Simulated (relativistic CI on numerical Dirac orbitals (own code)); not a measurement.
**Forbidden lines of Cn⁵⁵⁺**

These numbers are calculated, not measured: Dirac-Coulomb-Breit CI, KLI orbitals optimised for each configuration, QED by a radiative potential, unscaled Slater integrals (own radial code, finite nucleus).

Configuration list (outside the closed core [Ar] 3d10): 4s²4p⁶4d¹⁰4f¹¹, 4s²4p⁶4d⁹4f¹², 4s²4p⁶4d⁸4f¹³, 4s²4p⁶4d¹⁰4f¹⁰5s, 4s²4p⁶4d¹⁰4f⁹5s², 4s²4p⁵4d¹⁰4f¹², 4s²4p⁶4d¹⁰4f¹⁰5p, 4s²4p⁶4d¹⁰4f⁹5s5p, 4s²4p⁶4d⁹4f¹¹5s, 4s²4p⁶4d¹⁰4f¹⁰5d, 4s²4p⁴4d¹⁰4f¹³, 4s²4p⁶4d⁹4f¹⁰5s², 4s4p⁶4d¹⁰4f¹², 4s²4p⁶4d¹⁰4f⁹5p², 4s²4p⁵4d⁹4f¹³, 4s²4p⁶4d¹⁰4f¹⁰6s, 4p⁶4d¹⁰4f¹³, 4s4p⁶4d⁹4f¹³, 4s4p⁵4d¹⁰4f¹³, 4s4p⁶4d¹⁰4f¹¹5s, 4p⁶4d¹⁰4f¹²5s, 4p⁶4d¹⁰4f¹²5p, 4p⁶4d¹⁰4f¹¹5s². Levels of other configurations are missing.

| λ vac (nm) | Lower | Upper | Type | A (s⁻¹) | gf | Branching (%) |
| --- | --- | --- | --- | --- | --- | --- |
| 27.177 | 4s²4p⁶4d¹⁰4f¹¹ ⁴I°15/2 [1] | 4s²4p⁶4d¹⁰4f¹¹ ²K°15/2 [11] | M1 | 3.55e+05 | 6.30e-05 | 99.6 |
| 27.215 | 4s²4p⁶4d¹⁰4f¹¹ ²K°15/2 [11] | 4s²4p⁶4d¹⁰4f¹¹ ²L°15/2 [31] | M1 | 3.24e+05 | 5.76e-05 | 50.8 |
| 27.788 | 4s²4p⁶4d¹⁰4f¹¹ ²H°11/2 [3] | 4s²4p⁶4d¹⁰4f¹¹ ²I°11/2 [17] | M1 | 2.20e+05 | 3.05e-05 | 96.3 |
| 28.289 | 4s²4p⁶4d¹⁰4f¹¹ ⁴G°9/2 [13] | 4s²4p⁶4d¹⁰4f¹¹ ²F°7/2 [32] | M1 | 9.21e+05 | 8.84e-05 | 67.4 |
| 30.074 | 4s²4p⁶4d¹⁰4f¹¹ ²K°15/2 [11] | 4s²4p⁶4d¹⁰4f¹¹ ²K°13/2 [30] | M1 | 3.32e+05 | 6.31e-05 | 52.5 |
| 30.208 | 4s²4p⁶4d¹⁰4f¹¹ ⁴F°7/2 [10] | 4s²4p⁶4d¹⁰4f¹¹ ⁴F°5/2 [27] | M1 | 8.60e+05 | 7.06e-05 | 80.3 |
| 30.213 | 4s²4p⁶4d¹⁰4f¹¹ ²I°11/2 [17] | 4s²4p⁶4d¹⁰4f¹¹ ²H°11/2 [36] | M1 | 3.04e+05 | 4.99e-05 | 46.9 |
| 30.838 | 4s²4p⁶4d¹⁰4f¹¹ ⁴I°13/2 [7] | 4s²4p⁶4d¹⁰4f¹¹ ⁴I°11/2 [24] | M1 | 1.23e+06 | 2.10e-04 | 88.2 |
| 30.869 | 4s²4p⁶4d¹⁰4f¹¹ ²H°11/2 [3] | 4s²4p⁶4d¹⁰4f¹¹ ⁴G°9/2 [13] | M1 | 5.05e+05 | 7.21e-05 | 81.1 |
| 31.813 | 4s²4p⁶4d¹⁰4f¹¹ ²G°9/2 [2] | 4s²4p⁶4d¹⁰4f¹¹ ⁴F°7/2 [10] | M1 | 5.92e+05 | 7.18e-05 | 94.6 |
| 32.262 | 4s²4p⁶4d¹⁰4f¹¹ ²H°9/2 [8] | 4s²4p⁶4d¹⁰4f¹¹ ⁴I°9/2 [26] | M1 | 5.68e+05 | 8.86e-05 | 57.7 |
| 33.466 | 4s²4p⁶4d¹⁰4f¹¹ ⁴I°15/2 [1] | 4s²4p⁶4d¹⁰4f¹¹ ⁴I°13/2 [7] | M1 | 8.05e+05 | 1.89e-04 | 96.2 |
| 33.489 | 4s²4p⁶4d¹⁰4f¹¹ ²D°5/2 [5] | 4s²4p⁶4d¹⁰4f¹¹ ⁴D°3/2 [19] | M1 | 5.75e+05 | 3.87e-05 | 98.6 |
| 33.569 | 4s²4p⁶4d¹⁰4f¹¹ ²L°17/2 [18] | 4s²4p⁶4d¹⁰4f¹¹ ²L°15/2 [31] | M1 | 2.77e+05 | 7.48e-05 | 43.4 |
| 33.594 | 4s²4p⁶4d¹⁰4f¹¹ ²H°11/2 [9] | 4s²4p⁶4d¹⁰4f¹¹ ⁴I°9/2 [26] | M1 | 3.93e+05 | 6.64e-05 | 39.9 |
| 33.631 | 4s²4p⁶4d¹⁰4f¹¹ ²G°9/2 [2] | 4s²4p⁶4d¹⁰4f¹¹ ²H°9/2 [8] | M1 | 3.87e+05 | 6.56e-05 | 69.3 |
| 34.363 | 4s²4p⁶4d¹⁰4f¹¹ ²P°3/2 [4] | 4s²4p⁶4d¹⁰4f¹¹ ⁴S°3/2 [12] | M1 | 4.89e+05 | 3.46e-05 | 92.5 |
| 34.722 | 4s²4p⁶4d¹⁰4f¹¹ ²H°11/2 [3] | 4s²4p⁶4d¹⁰4f¹¹ ²H°11/2 [9] | M1 | 1.72e+05 | 3.72e-05 | 65.6 |
| 36.269 | 4s²4p⁶4d¹⁰4f¹¹ ²H°11/2 [3] | 4s²4p⁶4d¹⁰4f¹¹ ²H°9/2 [8] | M1 | 1.70e+05 | 3.36e-05 | 30.5 |
| 37.009 | 4s²4p⁶4d¹⁰4f¹¹ ²F°7/2 [6] | 4s²4p⁶4d¹⁰4f¹¹ ²F°5/2 [20] | M1 | 4.09e+05 | 5.04e-05 | 73.2 |

Terms are leading LS components. Brackets give the number of a level in order of energy, since labels repeat. The list gives strong lines, with weight on those to low levels, among the lowest 400 of 9927 levels, so that lines to higher ones, which can be the strongest, are missing. Levels whose partners in the same complex of configurations lie outside the list can be far off, and so can their lines. Rates are taken at the computed energies, electric ones in the length gauge.

At this charge energies of transitions that change n are usually good to better than 1 %, and those within a shell (Δn = 0) to a few per cent.

LS names give the leading component of a level, which can be under half, so a name can repeat, a term be missing and a line seem to break the LS rules.

Timing: the calculation behind this took 20 s on one thread (processor not recorded).
